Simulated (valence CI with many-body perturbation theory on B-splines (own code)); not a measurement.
**Energy levels of Rf XXIV**

Method: configuration interaction combined with many-body perturbation theory (CI+MBPT): three valence electrons over a frozen Dirac-Fock core [Xe] 4f14 5d10, radial functions for each j: 7 s, 7 p, 7 d, 7 f, 4 g, 2 h, with the one-electron correlation potential Σ1 (screened to all orders), the two-electron term Σ2, the three-electron term Σ3, Breit, model QED; selected single and double excitations, second order for the rest, scaled by the run's own slope (own B-spline code, finite nucleus).

No measured levels were compared; by estimate terms of the open shell hold to a few per cent of their energy, and close levels can change places; configurations with another count of f electrons can be misplaced by thousands of cm⁻¹. Excitations out of the core, of the other parity, are not computed and may begin above about 131 eV (a cautious bound); beyond it only levels of the ground parity were kept, without lifetimes. The start configuration was taken from a lighter ion of the sequence.

Levels 1 to 45 of 198, with energies above the lowest level, (5f5/2 6s^2) J=5/2. "Leading %" is the weight of the configuration and term that name the level; weights of strongly mixed levels are sums over their largest components and can fall short. In the jj column 3d3/2^4 stands for four electrons in 3d with j = 3/2. Lifetimes count E1, E2, E3, M1 and M2 decay at the calculated energies, and are blank where another channel may lead or the interval is too uncertain; long ones can be off by a factor of two.

| No. | Configuration | Term | J | E (eV) | Leading % | Leading jj | Lifetime |
| --- | --- | --- | --- | --- | --- | --- | --- |
| 1 | 5f.6s2 | 2F° | 5/2 | 0.000 | 99 | 5f5/2 6s^2 (99 %) |  |
| 2 | 5f.6s2 | 2F° | 7/2 | 4.785 | 99 | 5f7/2 6s^2 (99 %) | 1.50 ms |
| 3 | 5f2.6s | 4H | 7/2 | 7.079 | 86 | 5f5/2^2 6s (98 %) | 247 μs |
| 4 | 5f2.6s | 4H | 9/2 | 8.050 | 55 | 5f5/2^2 6s (93 %) | 501 μs |
| 5 | 5f2.6s | 4F | 3/2 | 8.683 | 80 | 5f5/2^2 6s (92 %) | 9.78 μs |
| 6 | 5f2.6s | 4F | 5/2 | 9.434 | 56 | 5f5/2^2 6s (89 %) | 11.7 μs |
| 7 | 5f2.6s | 4H | 11/2 | 11.833 | 90 | 5f5/2 5f7/2 6s (96 %) | 1.19 ms |
| 8 | 5f2.6s | 4H | 9/2 | 12.271 | 39 | 5f5/2 5f7/2 6s (95 %) | 19.5 μs |
| 9 | 5f2.6s | 4F | 7/2 | 12.432 | 86 | 5f5/2 5f7/2 6s (99 %) | 21.3 μs |
| 10 | 5f2.6s | 2H | 9/2 | 13.357 | 56 | 5f5/2 5f7/2 6s (96 %) | 22.0 μs |
| 11 | 5f2.6s | 4P | 1/2 | 13.364 | 75 | 5f5/2^2 6s (85 %) | 241 ms |
| 12 | 5f2.6s | 4F | 5/2 | 13.558 | 41 | 5f5/2 5f7/2 6s (90 %) | 4.85 μs |
| 13 | 5f2.6s | 2G | 7/2 | 13.836 | 49 | 5f5/2 5f7/2 6s (94 %) | 5.81 μs |
| 14 | 5f2.6s | 4H | 13/2 | 14.389 | 72 | 5f5/2 5f7/2 6s (66 %) | 5.34 ms |
| 15 | 5f2.6s | 4P | 3/2 | 15.369 | 64 | 5f5/2 5f7/2 6s (94 %) | 3.73 μs |
| 16 | 5f2.6s | 4P | 5/2 | 15.391 | 48 | 5f5/2 5f7/2 6s (99 %) | 16.4 μs |
| 17 | 5f2.6s | 2I | 11/2 | 15.713 | 58 | 5f5/2 5f7/2 6s (92 %) | 9.35 ms |
| 18 | 5f2.6s | 4P | 3/2 | 16.519 | 32 | 5f5/2 5f7/2 6s (87 %) | 2.07 μs |
| 19 | 5f3 | 4I° | 9/2 | 17.203 | 68 | 5f5/2^3 (94 %) | 15.1 μs |
| 20 | 5f2.6s | 2G | 9/2 | 17.619 | 48 | 5f7/2^2 6s (98 %) | 3.41 μs |
| 21 | 5f2.6s | 2P | 1/2 | 17.746 | 82 | 5f5/2 5f7/2 6s (92 %) | 2.14 ms |
| 22 | 5f2.6s | 2I | 13/2 | 18.085 | 72 | 5f7/2^2 6s (66 %) | 961 μs |
| 23 | 5f2.6s | 2F | 7/2 | 18.885 | 63 | 5f7/2^2 6s (96 %) | 4.52 μs |
| 24 | 5f2.6s | 2H | 11/2 | 18.980 | 50 | 5f7/2^2 6s (88 %) | 684 μs |
| 25 | 5f3 | 4F° | 3/2 | 19.846 | 40 | 5f5/2^3 (94 %) | 918 ns |
| 26 | 5f2.6s | 2D | 5/2 | 20.210 | 50 | 5f7/2^2 6s (99 %) | 1.58 μs |
| 27 | 5f3 | 4I° | 11/2 | 21.116 | 90 | 5f5/2^2 5f7/2 (98 %) | 21.5 μs |
| 28 | 5f2.6s | 2P | 3/2 | 21.410 | 63 | 5f7/2^2 6s (88 %) | 518 ns |
| 29 | 5f3 | 4G° | 5/2 | 21.563 | 50 | 5f5/2^3 (88 %) | 3.23 μs |
| 30 | 5f3 | 2G° | 9/2 | 22.728 | 35 | 5f5/2^2 5f7/2 (93 %) | 3.50 μs |
| 31 | 5f3 | 4I° | 13/2 | 23.330 | 57 | 5f5/2^2 5f7/2 (79 %) | 15.5 μs |
| 32 | 5f3 | 4F° | 5/2 | 23.561 | 64 | 5f5/2^2 5f7/2 (96 %) | 1.75 μs |
| 33 | 5f3 | 4S° | 3/2 | 23.563 | 43 | 5f5/2^2 5f7/2 (96 %) | 1.76 μs |
| 34 | 5f3 | 2G° | 7/2 | 23.805 | 51 | 5f5/2^2 5f7/2 (98 %) | 2.37 μs |
| 35 | 5f3 | 2K° | 15/2 | 24.779 | 44 | 5f5/2^2 5f7/2 (81 %) | 47.3 μs |
| 36 | 5f3 | 4G° | 7/2 | 24.817 | 62 | 5f5/2^2 5f7/2 (92 %) | 4.91 μs |
| 37 | 5f2.6s | 2S | 1/2 | 25.802 | 80 | 5f7/2^2 6s (92 %) | 243 μs |
| 38 | 5f3 | 4D° | 1/2 | 25.821 | 57 | 5f5/2^2 5f7/2 (98 %) | 2.90 μs |
| 39 | 5f3 | 4D° | 3/2 | 25.838 | 44 | 5f5/2^2 5f7/2 (88 %) | 771 ns |
| 40 | 5f3 | 2H° | 11/2 | 25.879 | 42 | 5f5/2^2 5f7/2 (88 %) | 609 ns |
| 41 | 5f3 | 4D° | 5/2 | 25.882 | 41 | 5f5/2^2 5f7/2 (93 %) | 1.04 μs |
| 42 | 5f3 | 4F° | 9/2 | 26.387 | 31 | 5f5/2^2 5f7/2 (63 %) | 1.29 μs |
| 43 | 5f3 | 2K° | 13/2 | 26.579 | 52 | 5f5/2 5f7/2^2 (81 %) | 4.41 μs |
| 44 | 5f3 | 2H° | 9/2 | 27.803 | 38 | 5f5/2 5f7/2^2 (90 %) | 2.23 μs |
| 45 | 5f3 | 2G° | 7/2 | 28.077 | 45 | 5f5/2 5f7/2^2 (96 %) | 993 ns |

The ionisation energy to 6s2 1S_0 of the next ion comes out as 537.19 eV. All 198 levels together are meant to be complete up to 130.521 eV.

The calculation behind this took 4.4 min on one thread of Intel Xeon at 2.3 GHz. The host was shared, so the time is rough.
